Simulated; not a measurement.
Md+, configuration [Rn] 5f13 7s1.

All-electron calculation, Dirac Kohn-Sham, LDA (Slater exchange, Perdew-Wang correlation), spin-unpolarised, spherical densities, point nucleus; open shells are shared between the two j in proportion to 2j + 1; speed of light set to 685.18 atomic units (5 times the physical value, a model run). Program: a radial shooting solver on a logarithmic mesh with Libxc functionals.

Energy parts (eV):
part                       energy
total                  -874466.00
kinetic                 880376.54
electron-nucleus      -2080997.04
Hartree                 339719.66
exchange-correlation    -13565.16

Orbitals (lengths in bohr, moments of r in powers of bohr):
orbital     occ.  eigenvalue (eV)      <r^2>      <r>  small-component weight
1s1/2          2        -122571.5  0.0002955  0.01486                5.40e-03
2s1/2          2        -21729.83   0.004496  0.06193                1.23e-03
2p1/2          2        -21093.52   0.003284  0.05208                1.23e-03
2p3/2          4        -20929.24   0.003329  0.05247                1.22e-03
3s1/2          2        -5642.675    0.02678   0.1534                4.33e-04
3p1/2          2        -5324.582    0.02429   0.1450                4.32e-04
3p3/2          4        -5286.671    0.02451   0.1457                4.30e-04
3d3/2          4        -4693.804    0.01836   0.1257                4.28e-04
3d5/2          6        -4683.180    0.01843   0.1259                4.27e-04
4s1/2          2        -1489.997     0.1167   0.3223                1.61e-04
4p1/2          2        -1338.233     0.1159   0.3201                1.58e-04
4p3/2          4        -1327.996     0.1168   0.3213                1.57e-04
4d3/2          4        -1044.696     0.1132   0.3142                1.49e-04
4d5/2          6        -1042.041     0.1135   0.3147                1.49e-04
4f5/2          6        -646.0463     0.1010   0.2955                1.36e-04
4f7/2          8        -645.2179     0.1011   0.2957                1.36e-04
5s1/2          2        -327.2046     0.4700   0.6487                5.53e-05
5p1/2          2        -264.8377     0.5047   0.6707                5.15e-05
5p3/2          4        -262.1888     0.5089   0.6735                5.11e-05
5d3/2          4        -151.7785     0.6101   0.7331                4.27e-05
5d5/2          6        -151.1952     0.6119   0.7342                4.25e-05
5f5/2    5.57143         -20.7696      1.211   0.9987                2.44e-05
5f7/2    7.42857         -20.6686      1.214   1.0000                2.44e-05
6s1/2          2         -46.5969      2.493    1.492                1.14e-05
6p1/2          2         -29.8368      3.242    1.694                8.69e-06
6p3/2          4         -29.4759      3.280    1.704                8.59e-06
6d3/2          0          -7.7986      9.211    2.787                3.01e-06
6d5/2          0          -7.7695      9.261    2.794                2.99e-06
7s1/2          1          -8.1989      18.51    4.068                1.43e-06
7p1/2          0          -5.4582      27.74    4.977                9.56e-07
7p3/2          0          -5.4253      27.98    5.000                9.49e-07

The highest occupied level is 7s1/2 at -8.199 eV. The density falls to 0.001 e/bohr^3 at r = 4.57 bohr.

The run behind this took 0.26 s (wall time) on one thread (processor not recorded).
